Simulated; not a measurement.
C₃H₇BS, SMILES `BCC(C)=S`, relaxed with RKS PBE-D4/def2-SVP from a rough embedded geometry. The force threshold is 0.03 eV/Å; the program also tests the step.

The species carries charge 0 and has multiplicity 1.

Start:

```xyz
12

B     1.322   -0.055   -1.198
C     0.342   -0.923   -0.400
C    -0.824   -0.091    0.028
C    -0.828    0.774    1.285
S    -2.062   -0.090   -0.728
H     1.598   -0.335   -2.382
H     1.812    0.923   -0.771
H    -0.019   -1.796   -1.003
H     0.867   -1.351    0.469
H     0.244    0.671    1.724
H    -1.509    0.452    2.001
H    -0.944    1.819    0.976
```

**Question.** How much energy does the relaxation release, and in how many steps? (Best estimate.)

**Answer.** The calculation gave: 35.95 kcal/mol, in 15 steps, 3 of them rejected.

**Question.** Which bonds change most? (An estimate is asked.)

**Answer.** The calculation gave: C3–S5 from 1.451 to 1.645 Å; C4–H11 from 1.040 to 1.113 Å; C4–H10 from 1.163 to 1.112 Å; B1–H7 from 1.173 to 1.217 Å.

**Question.** Give the relaxed structure. (Estimate.)

**Answer.** Computed: 
```xyz
12

B     1.412   -0.146   -1.111
C     0.164   -0.872   -0.500
C    -0.954    0.014   -0.028
C    -0.705    0.783    1.240
S    -2.353    0.144   -0.882
H     2.185   -0.780   -1.803
H     1.657    1.020   -0.860
H    -0.201   -1.684   -1.160
H     0.669   -1.376    0.372
H     0.268    1.321    1.191
H    -0.624    0.076    2.097
H    -1.519    1.501    1.444
```
